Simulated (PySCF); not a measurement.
Isomers of C5H12ClFSi2, one GFN2-xTB conformer each. Single-point energies are computed at PBE0/pcSseg-1 (PySCF, gas phase, no added dispersion term), electronic only.

| SMILES | GFN2-xTB relative energy (kJ/mol) |
| --- | --- |
| CC(C)=C[SiH2][C@@H](F)[SiH2]Cl | 37.2 |
| CC(C)=C[SiH2][Si@@H](F)CCl | 0.0 |
| CC[C@@H]1[SiH2][Si@@H](CCl)[C@H]1F | 177.5 |
| FC/C=C\[SiH2][C@H]([SiH3])CCl | 175.9 |

Conformers: `[CH3:1][C:2]([CH3:3])=[CH:4][SiH2:5][C@@H:6]([F:7])[SiH2:8][Cl:9]` with C2–C4–Si5–C6 170°, C4–Si5–C6–F7 48°, Si5–C6–Si8–Cl9 -51°; `[CH3:1][C:2]([CH3:3])=[CH:4][SiH2:5][Si@@H:6]([F:7])[CH2:8][Cl:9]` with C2–C4–Si5–Si6 -84°, C4–Si5–Si6–F7 -62°, Si5–Si6–C8–Cl9 65°; `[CH3:1][CH2:2][C@@H:3]1[SiH2:4][Si@@H:5]([CH2:6][Cl:7])[C@H:8]1[F:9]` with C1–C2–C3–Si4 -71°, Si4–Si5–C6–Cl7 -85°, C2–C3–Si4–Si5 -111°, C3–Si4–Si5–C6 -113°, Si4–Si5–C8–F9 -108°, C2–C3–C8–Si5 112°; `[F:1][CH2:2]/[CH:3]=[CH:4]\[SiH2:5][C@H:6]([SiH3:7])[CH2:8][Cl:9]` with F1–C2–C3–C4 2°, C3–C4–Si5–C6 178°, C4–Si5–C6–Si7 -66°, Si5–C6–C8–Cl9 179°.

Problem. What does PBE0/pcSseg-1 give for the same structures?

Solution. 
```csv
SMILES,PBE0/pcSseg-1 E (Eh),PBE0/pcSseg-1 (kJ/mol),GFN2-xTB (kJ/mol),point group
CC(C)=C[SiH2][Si@@H](F)CCl,-1336.02485,0.0,0.0,C1
CC(C)=C[SiH2][C@@H](F)[SiH2]Cl,-1335.99678,73.7,37.2,C1
CC[C@@H]1[SiH2][Si@@H](CCl)[C@H]1F,-1335.95361,187.0,177.5,C1
FC/C=C\[SiH2][C@H]([SiH3])CCl,-1335.94591,207.3,175.9,C1
```

Both levels put the same isomer lowest; measured from each level's own lowest isomer, the values differ by up to 36.5 kJ/mol (CC(C)=C[SiH2][C@@H](F)[SiH2]Cl: 37.2 against 73.7). As drawn, the lowest has an Si–F bond and an Si–Si bond, which the highest lacks.

Problem. Which frontier levels, dipoles and rotational constants go with these structures?

Solution. 
| SMILES | HOMO (eV, PBE0/pcSseg-1) | LUMO (eV) | dipole (D) | A, B, C (MHz) |
| --- | --- | --- | --- | --- |
| CC(C)=C[SiH2][Si@@H](F)CCl | -7.32 | -0.79 | 1.90 | 1036, 647.8, 491.0 |
| CC(C)=C[SiH2][C@@H](F)[SiH2]Cl | -7.34 | -0.25 | 2.93 | 2165, 371.3, 345.2 |
| CC[C@@H]1[SiH2][Si@@H](CCl)[C@H]1F | -7.55 | -0.79 | 2.23 | 1960, 476.5, 417.0 |
| FC/C=C\[SiH2][C@H]([SiH3])CCl | -7.90 | -0.59 | 3.91 | 2199, 382.1, 344.9 |

Cost: 4 timed runs behind this (PBE0/pcSseg-1 NMR shielding; inputs of 21 atoms) needed 57 s to 2.1 min of wall time each, on one thread of Arm Neoverse N1 or Arm Neoverse V2. The hosts were shared with other jobs, which can slow a run.
